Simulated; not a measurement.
Species: H$_{4}$SiO, charge 0, singlet. H4SiO (hydroxysilane, SMILES O[SiH3]).
wB97X-D3(BJ)/def2-SVP geometry:
```
Si
O 1 1.6682
H 2 0.9620 1 117.23
H 1 1.4850 2 106.47 3 180.00
H 1 1.4950 4 109.57 2 -121.04
H 1 1.4950 4 109.57 5 -117.92
```

Hartree-Fock and CCSD correlation energies in hartree. Open shells are spin-unrestricted; no spin-orbit coupling. Correlated methods leave the cores frozen. No relativity.

```csv
basis,X,E(HF),"E(corr, CCSD)"
cc-pV(T+d)Z,3,-366.21015,-0.40165
cc-pV(Q+d)Z,4,-366.22113,-0.42720
cc-pV(5+d)Z,5,-366.22351,withheld
```

**Question.** Fit E(corr) = E∞ + A/X³ to X = 3 and 4, predict X = 5, and compare with the run.

**Answer.** A = (-0.40165 - (-0.42720))/(1/27 - 1/64) = 1.1933; E∞ = -0.42720 - A/64 = -0.44584; at X = 5, E∞ + A/125 = -0.43630. The run gave -0.43576, 0.54 mEh above the prediction. The same form on X = 4 and 5 gives E∞ = -0.44474, 1.10 mEh above the first estimate.
